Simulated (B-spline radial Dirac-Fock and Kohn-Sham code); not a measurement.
# Md⁷⁺: photoemission with 10700 eV photons

System: the Md⁷⁺ ion in the configuration [Rn] 5f8.

Input file task.json (cfg lists n, l and occupation; rrms is the nuclear radius in fm):

```json
{"items": [{
  "Z": 101,
  "q": 7,
  "cfg": [[1, 0, 2], [2, 0, 2], [2, 1, 6], [3, 0, 2], [3, 1, 6], [3, 2, 10], [4, 0, 2], [4, 1, 6], [4, 2, 10], [4, 3, 14], [5, 0, 2], [5, 1, 6], [5, 2, 10], [5, 3, 8], [6, 0, 2], [6, 1, 6]],
  "A": 258,
  "rrms": 5.8921,
  "do": ["binding", "quiet", "photo", "scan"],
  "hv": [43.0, 47.2, 66.5, 119.0, 145.0, 257.0, 326.0, 548.0, 1350.0, 2010.0, 2170.0, 2580.0, 2860.0, 5390.0, 5750.0, 5980.0, 7080.0, 7800.0, 10700.0, 11300.0, 22400.0, 28200.0, 35200.0, 108000.0]
}]}
```

Launch: `python xray_run.py task.json out`

Method: Dirac-Hartree-Slater photoionisation with all multipoles and Dirac-Fock thresholds. Computed with a radial finite-basis atomic code. The asymmetry parameter β is from the dipole term alone. Kinetic energies are from the vacuum level. Open shells are spread statistically over j, without multiplet splitting.

```
subshell  electrons  binding (eV)  kinetic (eV)  σ (kb)     β
      3s          2        7574.1        3125.9    5.19  1.64
   3p1/2          2        7136.4        3563.6    7.62  1.49
   3p3/2          4        5690.1        5009.9    16.2  1.57
   3d3/2          4        5018.9        5681.1    14.3  1.30
   3d5/2          6        4746.3        5953.7    17.9  1.26
      4s          2        2156.9        8543.1    1.67  1.70
   4p1/2          2        1953.1        8746.9    2.27  1.68
   4p3/2          4        1555.2        9144.8    4.34  1.74
   4d3/2          4        1236.3        9463.7    3.18  1.43
   4d5/2          6        1166.0        9534.0    3.97  1.28
   4f5/2          6         744.5        9955.5   0.730  0.90
   4f7/2          8         725.5        9974.5   0.864  0.85
      5s          2         599.6       10100.4   0.494  1.72
   5p1/2          2         512.8       10187.2   0.623  1.70
   5p3/2          4         409.4       10290.6    1.14  1.76
   5d3/2          4         279.4       10420.6   0.713  1.45
   5d5/2          6         263.6       10436.4   0.882  1.27
   5f5/2       3.43         120.0       10580.0  0.0699  0.89
   5f7/2       4.57         117.3       10582.7  0.0819  0.84
      6s          2         173.2       10526.8   0.119  1.72
   6p1/2          2         141.5       10558.5   0.137  1.71
   6p3/2          4         119.0       10581.0   0.240  1.77
```

Branching ratios of the spin-orbit partners (statistical value in brackets): 3p 2.13 (2.00), 3d 1.25 (1.50), 4p 1.91 (2.00), 4d 1.25 (1.50), 4f 1.18 (1.33), 5p 1.83 (2.00), 5d 1.24 (1.50), 5f 1.17 (1.33), 6p 1.76 (2.00).

Run: 10 s of CPU time on 1 thread of Neoverse-N1 (shared host), peak memory 0.43 GiB.
